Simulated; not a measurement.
A set of 12 reactions (isomerisation), with CCSD(T)/CBS values in kJ/mol:

```csv
reaction,ΔE
`NC#CC[SiH3]` → `C#C[SiH2]CN`,-37.0
`C[C@@H]1CCC[C@@H]1C` → `C1CCCCCC1`,8.7
`OCC1C[SiH2]1` → `C[Si]1(C)CO1`,-169.0
`CB[Se]C` → `CB(C)[SeH]`,-47.1
`C[Si]1([SiH3])CC1` → `C[SiH2]/C=C/[SiH3]`,-24.9
`CB[Se]C` → `CBC[SeH]`,65.7
`OCC1C[SiH2]1` → `C1C[SiH2]CO1`,-79.5
`C[BH][SnH2][Cl]` → `[BH2][SnH2][CH2]Cl`,187.7
`C=C[SiH2]N[SiH3]` → `N[SiH2]/C=C/[SiH3]`,57.4
`NC#CC[SiH3]` → `C[SiH2]C1=NC1`,-27.7
`C=C[SiH2]N[SiH3]` → `N[Si]1([SiH3])CC1`,91.7
`F[SiH](F)C[SiH3]` → `C[SiH2][SiH](F)F`,30.3
```

Isolated molecules relaxed with PBE0-D4/def2-TZVP; ΔE leaves out vibrations. CBS: MP2 limit from def2 TZ/QZ plus the TZ coupled-cluster correction, frozen cores. Double bonds are as drawn, so ΔE can hold a change between cis and trans. DFT in def2-TZVPP. B3LYP here is the variant with VWN-RPA as its local correlation; programs differ in this. def2 core potentials past Kr. For Se, Sn outer-core shells are correlated without core-valence functions, which leaves a few kJ/mol of doubt a bond. Scalar relativity is left out up to krypton. One conformer a species, not always the lowest. Close contacts that the SMILES don't draw, and that count in the energies: Se···B 2.35 Å in `CBC[SeH]`; Cl···B 2.10 Å in `[BH2][SnH2][CH2]Cl`.

(1) Give the mean, mean absolute and largest difference (level minus CCSD(T)/CBS, kJ/mol) for: PBE-D4, r2SCAN-D4, PBE0-D4, B3LYP-D4, ωB97X-V, ωB97M-V, B3LYP, HF/def2-TZVPP, MP2/def2-TZVPP, SCS-MP2/def2-TZVPP, MP2/def2-QZVPP, SCS-MP2/def2-QZVPP, MP2/CBS(def2), CCSD/CBS(def2). (Best estimate.)

The largest T1 diagnostic in the set is 0.012, for `[BH2][SnH2][CH2]Cl` (customary mark 0.02).

CCSD(T)/CBS is a level of theory with its own doubt, and the functionals carry their triple-zeta basis error, so these figures describe this set and don't rank the functionals.

Answers

(1) The program gave:
| level | mean | mean absolute | largest |
| --- | --- | --- | --- |
| PBE-D4 | -2.4 | 12.5 | -40.1 |
| r2SCAN-D4 | -0.6 | 7.4 | -23.5 |
| PBE0-D4 | -0.5 | 9.9 | -34.5 |
| B3LYP-D4 | 0.9 | 5.5 | 15.7 |
| ωB97X-V | -0.4 | 5.9 | -14.2 |
| ωB97M-V | 0.0 | 3.3 | 9.4 |
| B3LYP | 2.2 | 7.3 | 18.8 |
| HF/def2-TZVPP | 8.7 | 19.1 | 62.6 |
| MP2/def2-TZVPP | 1.2 | 3.7 | 7.0 |
| SCS-MP2/def2-TZVPP | 1.4 | 3.5 | 10.5 |
| MP2/def2-QZVPP | 1.3 | 3.5 | 6.4 |
| SCS-MP2/def2-QZVPP | 1.5 | 3.3 | 10.7 |
| MP2/CBS(def2) | 1.3 | 3.4 | 6.8 |
| CCSD/CBS(def2) | 1.3 | 2.7 | 11.1 |

Wall-clock times of runs on species here (10 to 21 atoms): PBE-D4/def2-TZVPP single point (20 runs), 1.2 to 6.5 s each on 2 to 4 threads, plus one NVIDIA H100 GPU for 2 of the runs; r2SCAN-D4/def2-TZVPP single point (20 runs), 1.9 to 9 s each on 2 to 4 threads, plus one NVIDIA H100 GPU for 2 of the runs; MP2/def2-QZVPP single point (20 runs), 8.5 to 46 s each on 2 to 4 threads, plus one NVIDIA H100 GPU for 2 of the runs; PBE0-D4/def2-TZVP vibrational analysis (16 runs), 64 s to 5.2 min each on 4 threads. They ran on various AMD EPYC, Arm Neoverse and Intel Xeon processors (where recorded). Some hosts and some GPUs were shared, and the program was a development build.
